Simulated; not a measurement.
Reactions of `C[SiH](O)Br`.

Gas-phase electronic energies from the program, PBE0-D4/def2-TZVP geometries. CCSD(T)/CBS adds triple-zeta CCSD(T) − MP2 to the extrapolated MP2 energy (def2 sets, frozen cores). This one scheme is used for every species. Functionals use def2-TZVPP. Elements past krypton have def2 core potentials. For Br, I, Sb, V outer-core shells are correlated without core-valence functions, which leaves a few kJ/mol of doubt a bond. Scalar relativity is left out up to krypton. Each species was taken in one conformer, which may not be the lowest.

| reaction | CCSD(T)/CBS(def2) (kJ/mol) |
| --- | --- |
| `C[SiH](O)Br` + `C[SiH](Cl)[SbH2]` → `C[SiH](O)[SbH2]` + `C[SiH](Cl)Br` | 17 |
| `C[SiH](O)Br` + CH₃NH₂ → `CN[SiH](O)Br` + CH₄ | -68 |
| `C[SiH](O)Br` + `[OH][AlH2]` → `O[SiH](Br)[O][AlH2]` + CH₄ | ? |
| `C[SiH](O)Br` + `BO` → `BO[SiH](C)Br` + H₂O | 3 |
| `C[SiH](O)Br` + CH₃OH → `CO[SiH](O)Br` + CH₄ | ? |
| `C[SiH](O)Br` → `C[Si]Br` + H₂O | 290 |
| `C[SiH](O)Br` + HI → `C[SiH](O)I` + HBr | 11 |
| `C[SiH](O)Br` + NH₃ → `N[SiH](O)Br` + CH₄ | -65 |
| `C[SiH](O)Br` → CH₄ + `O[Si]Br` | ? |
| `C[SiH](O)Br` + `[O]=[V]([OH])([Cl])[Cl]` → `C[SiH](Cl)Br` + `[O]=[V]([OH])([OH])[Cl]` | 19 |

Question: Fill in the missing values. (Estimate.)

Answer: Computed: `C[SiH](O)Br` + `[OH][AlH2]` → `O[SiH](Br)[O][AlH2]` + CH₄: -136.2 kJ/mol; `C[SiH](O)Br` + CH₃OH → `CO[SiH](O)Br` + CH₄: -113.9 kJ/mol; `C[SiH](O)Br` → CH₄ + `O[Si]Br`: +135.8 kJ/mol.

Largest T1 diagnostic: 0.032, for `[O]=[V]([OH])([Cl])[Cl]`, so its coupled-cluster energy is less sure.

Wall-clock times of runs on species here (2 to 11 atoms): PBE0-D4/def2-TZVPP single point (23 runs), 0.2 to 9.6 s each on 2 to 4 threads; CCSD(T)/def2-TZVPP single point (23 runs), 0.3 s to 4.1 min each on 2 to 4 threads, plus one NVIDIA H100 GPU for 2 of the runs. They ran on various AMD EPYC, Arm Neoverse and Intel Xeon processors (where recorded). Some hosts and some GPUs were shared, and the program was a development build.
